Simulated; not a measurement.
Basis sets compared for NbS(OMe)3 (C3H9NbO3S). Total charge 0; singlet. Geometry PBE-D4/def2-SVP. The program on 2 threads of AMD EPYC 7R13 on a shared host and a share (18 GiB) of an NVIDIA H100 80GB HBM3; times are rough, and most runs start from earlier orbitals.

```xyz
17

Nb    0.0841   -0.0347    0.0453
S     1.8937   -0.7727    1.0105
O    -0.8712   -1.5238   -0.6163
C    -0.9528   -2.9170   -0.7709
H    -0.0621   -3.4193   -0.3317
H    -1.0136   -3.1794   -1.8498
H    -1.8649   -3.3058   -0.2672
O     0.6026    1.1147   -1.3612
C     1.6416    1.7195   -2.0866
H     2.6345    1.4329   -1.6739
H     1.5442    2.8264   -2.0439
H     1.5962    1.4079   -3.1531
O    -0.9278    0.8963    1.3404
C    -1.0476    1.3441    2.6658
H    -0.1804    1.0112    3.2785
H    -1.9800    0.9448    3.1218
H    -1.0964    2.4548    2.6922
```

In the def2 sets Nb takes a core potential; there is no spin–orbit coupling.

Binding counts from free atoms (Nb sextet, S triplet, O triplet, C triplet, H doublet) in the same basis, without a counterpoise term.

| level | functions | energy (Eh) | HOMO (eV) | LUMO (eV) | binding per atom (eV) | wall time |
| --- | --- | --- | --- | --- | --- | --- |
| PBE-D4/def2-SVP | 178 | -799.8654 | -6.05 | -1.90 | 4.41 | 3.9 s |
| PBE-D4/def2-TZVP | 317 | -800.4090 | -6.13 | -2.09 | 4.35 | 4.2 s |
| BLYP-D4/def2-TZVP | 317 | -800.8558 | -5.95 | -1.94 | 4.28 | 4.6 s |
| PBE0-D4/def2-SVP | 178 | -799.8610 | -7.25 | -1.21 | 4.26 | 6 s |
| PBE0-D4/def2-TZVP (with forces) | 317 | -800.3997 | -7.30 | -1.36 | 4.20 | 7 s |

Estimate the rows for PBE-D4/def2-TZVPD, BLYP-D4/def2-TZVPD, PBE0-D4/def2-TZVPD.


```tsv
level	functions	energy (Eh)	HOMO (eV)	LUMO (eV)	binding per atom (eV)	wall time
PBE-D4/def2-TZVPD	398	-800.4124	-6.17	-2.14	4.35	4.8 s
BLYP-D4/def2-TZVPD	398	-800.8593	-5.99	-2.00	4.28	4 s
PBE0-D4/def2-TZVPD	398	-800.4030	-7.32	-1.40	4.20	4.6 s
```
